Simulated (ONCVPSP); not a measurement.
**Cf (Z = 98): ONCV pseudisation with LDA (Perdew-Wang 92), scalar-relativistic reference atom.**

```json
{"Element": "californium", "Generator": "ONCVPSP 4.0.1", "Type": "optimised norm-conserving Vanderbilt (ONCV)", "Functional": "LDA (Perdew-Wang 92)", "Relativity": "scalar-relativistic", "Frozen core": "[Xe] 4f14 5d10 6s2", "Valence charge": "18", "Reference configuration": "5f10 6p6 7s2", "Partial waves": "7s: rc 2.60 bohr, ncon 5, nbas 9, qcut 2.3 1/bohr, 2 projectors, debl 0.6 Ha; 6p: rc 1.70 bohr, ncon 3, nbas 8, qcut 4.4 1/bohr, 3 projectors, debl 2.9 Ha; d scattering state at 0.32 Ha: rc 2.40 bohr, ncon 4, nbas 8, qcut 4.5 1/bohr, 2 projectors, debl 1.2 Ha; 5f: rc 1.60 bohr, ncon 5, nbas 10, qcut 12 1/bohr, 2 projectors, debl 1.9 Ha", "Local potential": "polynomial inside 1.50 bohr (lpopt 1, dvloc0 3 Ha)", "Core correction": "polynomial model core, fcfact 0.3"}
```

All-electron outer shells of the reference configuration (LDA (PZ), scalar-relativistic, ld1.x):

```csv
shell,level (eV),outermost node (bohr),outermost maximum (bohr)
6p,-24.34,0.79,1.44
5f,-4.22,0.38,0.87
7s,-4.18,1.56,3.25
```

Problem. Does this generation succeed?

Solution. No. ONCVPSP 4.0.1 stopped with "optimize: ERROR ps0norm > uunorm, code will stop": the continuity conditions at rc already need more norm inside rc than the all-electron wave has, so norm conservation cannot be met. It happened in the s channel.

Cost: the ONCVPSP run behind this lasted 0.36 s of wall time on one thread (processor not recorded).
